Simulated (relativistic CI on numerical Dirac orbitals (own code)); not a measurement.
Calculated at this level of theory: Dirac-Coulomb-Breit CI, separate exchange-only KLI orbitals for each configuration, model QED (radiative potential, 1s self-energy scaled to tabulated hydrogen-like ionisation energies), unscaled Slater integrals (own radial code, finite nucleus).

The strongest absorption lines from the ground level of an ion, among the configurations computed and to levels below about 14700 eV (vacuum wavelength in nm, gf): 0.08475 (0.019), 0.08647 (0.031), 0.09599 (0.035), 0.09994 (0.072), 0.12735 (0.077), 0.14229 (0.28), 0.44231 (1.1), 4.2058 (0.049).

Task: Which ion is it?
A. Fm⁸⁹⁺
B. Hs⁹⁵⁺
C. Hs⁹⁷⁺
D. Lv¹⁰⁵⁺

Result: C. Hs⁹⁷⁺ has 11 electrons and the ground level 3s ²S1/2; the strongest line goes to 3p ²P°3/2. The pattern of lines fixes the number of electrons, and along that sequence the line energies rise steadily with the charge (about as its square where n changes within one kind of shell, about linearly where n is kept but much faster in heavy ions where fine structure, which grows about as Z⁴, sets the gap, and irregularly where shells cross), which fixes Z. Configurations outside the model, such as inner-shell arrays, can give stronger lines. At this charge energies of transitions that change n are usually good to better than 1 %, and those within a shell (Δn = 0) to a few per cent.

Timing: the run behind this took 0.8 s (wall time) on one thread (processor not recorded).
